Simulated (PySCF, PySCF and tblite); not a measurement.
A run on one conformer of 4-fluorobenzaldehyde, C7H5FO, numbered as in [O:1]=[CH:2][c:3]1[cH:4][cH:5][c:6]([F:7])[cH:8][cH:9]1, from an ensemble study. The sound level was KT3/pcSseg-1 on GFN2-xTB geometries.

Input:

```
{"job": {"xc": "KT3", "basis": "pcSseg-1", "kind": "nmr", "pop": false}, "charge": 0, "multiplicity": 1}
O      3.066700     0.837700    -0.378300
C      2.355800    -0.134000    -0.154400
C      0.898200    -0.053500    -0.052700
C      0.146400    -1.198400     0.204400
C     -1.245500    -1.127100     0.304800
C     -1.881100     0.101000     0.110600
F     -3.210000     0.175800     0.191700
C     -1.137800     1.258800    -0.150100
C      0.251900     1.177400    -0.238900
H      2.800900    -1.137200     0.014300
H      0.633000    -2.167700     0.355700
H     -1.845300    -2.011300     0.506700
H     -1.664200     2.200900    -0.284100
H      0.830500     2.077100    -0.451800
```

Command: OMP_NUM_THREADS=1 python ens_run.py task.json out

Output:

```
coarse grid: 12880 points
cycle   1  E = -451.1026585317  dE =  1.427e+00  |g| = 1.035e+00  |ddm| = 3.831e+00
cycle   2  E = -447.8495620922  dE =  3.253e+00  |g| = 2.921e+00  |ddm| = 4.125e+00
cycle   3  E = -450.8432631182  dE = -2.994e+00  |g| = 1.224e+00  |ddm| = 4.031e+00
cycle   4  E = -451.2788038774  dE = -4.355e-01  |g| = 3.531e-01  |ddm| = 1.170e+00
cycle   5  E = -451.2661010975  dE =  1.270e-02  |g| = 3.756e-01  |ddm| = 5.475e-01
cycle   6  E = -451.3078468225  dE = -4.175e-02  |g| = 1.356e-01  |ddm| = 4.670e-01
cycle   7  E = -451.3120596273  dE = -4.213e-03  |g| = 4.422e-02  |ddm| = 1.665e-01
cycle   8  E = -451.3124940116  dE = -4.344e-04  |g| = 2.097e-02  |ddm| = 5.874e-02
cycle   9  E = -451.3125986474  dE = -1.046e-04  |g| = 5.936e-03  |ddm| = 2.263e-02
cycle  10  E = -451.3126043890  dE = -5.742e-06  |g| = 3.279e-03  |ddm| = 8.291e-03
cycle  11  E = -451.3126068238  dE = -2.435e-06  |g| = 9.832e-04  |ddm| = 4.475e-03
final grid: 128128 points
cycle  12  E = -451.3809271445  dE = -1.806e-04  |g| = 3.041e-02  |ddm| = 1.254e-01
cycle  13  E = -451.3803066030  dE =  6.205e-04  |g| = 6.564e-02  |ddm| = 9.397e-02
cycle  14  E = -451.3810434458  dE = -7.368e-04  |g| = 1.220e-02  |ddm| = 7.431e-02
cycle  15  E = -451.3810741933  dE = -3.075e-05  |g| = 1.324e-03  |ddm| = 1.281e-02
cycle  16  E = -451.3810744845  dE = -2.913e-07  |g| = 6.437e-04  |ddm| = 1.915e-03
cycle  17  E = -451.3810745836  dE = -9.909e-08  |g| = 1.972e-04  |ddm| = 8.131e-04
cycle  18  E = -451.3810745937  dE = -1.012e-08  |g| = 7.261e-05  |ddm| = 2.863e-04
cycle  19  E = -451.3810745954  dE = -1.620e-09  |g| = 2.082e-05  |ddm| = 1.050e-04
cycle  20  E = -451.3810745955  dE = -9.913e-11  |g| = 7.494e-06  |ddm| = 2.586e-05
converged SCF energy = -451.3810745955

GIAO shielding tensors (ppm)
atom      isotropic    diamagn.    paramagn.     s11        s22        s33       span
  0 O     -294.701     399.232    -693.933   -857.714   -378.441    352.052   1209.765
  1 C        3.533     243.063    -239.530    -79.278      8.472     81.405    160.682
  2 C       59.586     261.343    -201.756    -13.750     26.013    166.496    180.245
  3 C       54.535     251.829    -197.294    -34.786     31.433    166.958    201.744
  4 C       70.860     255.639    -184.779     -6.588     57.563    161.606    168.193
  5 C       18.027     254.228    -236.201    -59.844     31.630     82.295    142.139
  6 F      256.693     476.647    -219.954    176.203    248.642    345.234    169.031
  7 C       69.436     256.319    -186.884     -8.174     55.739    160.742    168.916
  8 C       57.990     250.502    -192.511    -37.377     34.885    176.464    213.841
  9 H       21.684      27.915      -6.231     19.329     22.152     23.570      4.242
 10 H       23.972      32.522      -8.550     21.333     24.263     26.321      4.988
 11 H       24.438      29.986      -5.548     21.203     24.939     27.171      5.968
 12 H       24.381      30.158      -5.776     20.956     24.945     27.244      6.289
 13 H       23.200      32.621      -9.420     19.170     23.841     26.591      7.421
```

What is wrong with this calculation, and what did it do to the result?

The setting at fault: geometries not relaxed beyond the force field. The calculation finished and met its thresholds. Shieldings averaged over the conformers (ppm), as run and sound:
```csv
atoms,as run,sound
O1,-294.7,-262.1
C2,3.5,8.3
C3,59.6,59.2
C4/C9,56.3,58.4
C5/C8,70.1,73.6
C6,18.0,19.5
F7,256.7,254.9
H2,21.7,21.9
H4/H9,23.6,23.9
H5/H8,24.4,24.6
```

Cost: 3 timed runs behind this (inputs of 14 atoms) needed 34 to 87 s of wall time each, on one thread of Intel Xeon Platinum 8488C. For example: KT3/pcSseg-1 NMR shielding in PySCF, 34 s. The hosts were shared with other jobs.
